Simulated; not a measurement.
A nudged elastic band was laid between two geometries of CH6OSi + FH + H2O (14 atoms, charge 0, multiplicity 1).

Level of theory: RKS PBE0-D4/6-31G*.

```yaml
movable_images: 5
climbing_image: yes
spring: 5.0 eV/Å²
optimiser: quadratic models (default)
start_path: through a guess of the saddle point
force_threshold: 0.03 eV/Å
iteration_limit: 60
end_points: relaxed
```

First end point:

```xyz
14
Properties=species:S:1:pos:R:3
Si -0.347 0.459 0.133
H 0.918 -0.329 -0.027
O -0.984 0.710 -1.388
C -0.256 1.469 -2.323
H -0.068 1.770 0.774
H -1.395 -0.341 0.811
H 0.623 -1.011 2.497
F 0.564 -0.060 2.607
H 0.917 -2.406 1.003
O 0.580 -2.535 1.902
H -0.034 2.479 -1.948
H -0.857 1.567 -3.233
H 0.696 0.985 -2.590
H -0.355 -2.756 1.782
```

Last end point:

```xyz
14
Properties=species:S:1:pos:R:3
Si -1.225 1.230 0.794
H -0.511 -2.938 -0.652
O -0.968 0.647 -0.707
C 0.258 0.798 -1.414
H -0.679 2.605 0.935
H -2.674 1.122 1.059
H 1.060 -0.737 1.395
F -0.468 0.332 1.919
H -0.035 -2.419 -0.411
O 1.773 -1.104 0.852
H 0.648 1.820 -1.312
H 0.056 0.604 -2.470
H 1.001 0.087 -1.041
H 1.764 -2.048 1.054
```

(1) Which bonds break or form, and what moves?

(2) What energy profile does the band end with?

(3) What is the geometry of the highest image?

## Answers

(1) Bonds broken: Si1–H2, H7–F8, H9–O10. Bonds formed: Si1–F8, H2–H9, H7–O10. CH6OSi + FH + H2O becomes CH5FOSi + H2 + H2O.

(2) The forces met the threshold. The highest image is number 2 of 0 to 6, 0.86 eV above the first end and 2.02 eV above the last; the last end lies 1.16 eV below the first. Neighbouring images differ by up to 1.7 eV, so the band resolves the path poorly. A vibrational analysis at the climbing image gives one clearly imaginary mode, 796i cm⁻¹: a first-order saddle point. The orbitals stay closed-shell, which can raise the energy where a bond breaks towards radicals; this wasn't checked here.

```csv
image,path coordinate (Å),energy (eV),Si1–H2 (Å),H7–F8 (Å),H9–O10 (Å)
0,0.00,0.00,1.50,0.96,0.97
1,1.82,0.02,1.50,0.96,0.97
2,3.65,0.86,1.67,1.39,1.17
3,5.30,-0.86,2.90,1.86,2.12
4,6.96,-1.07,4.04,1.97,2.34
5,8.62,-1.11,4.63,1.93,2.37
6,10.28,-1.16,4.47,1.94,2.57
```

(3) 
```xyz
14
Properties=species:S:1:pos:R:3
Si -0.695 0.579 0.550
H 0.161 -0.699 -0.088
O -1.113 0.881 -1.070
C -0.084 1.095 -1.990
H 0.234 1.718 0.800
H -2.105 0.524 1.004
H 0.646 -1.257 2.029
F -0.225 -0.181 2.123
H 0.706 -1.383 0.494
O 1.161 -1.939 1.421
H 0.592 1.907 -1.677
H -0.518 1.364 -2.959
H 0.529 0.188 -2.133
H 0.711 -2.797 1.495
```

Run time: 5.1 min on 2 threads of Arm Neoverse V2, on a shared host, peak memory 0.21 GiB.
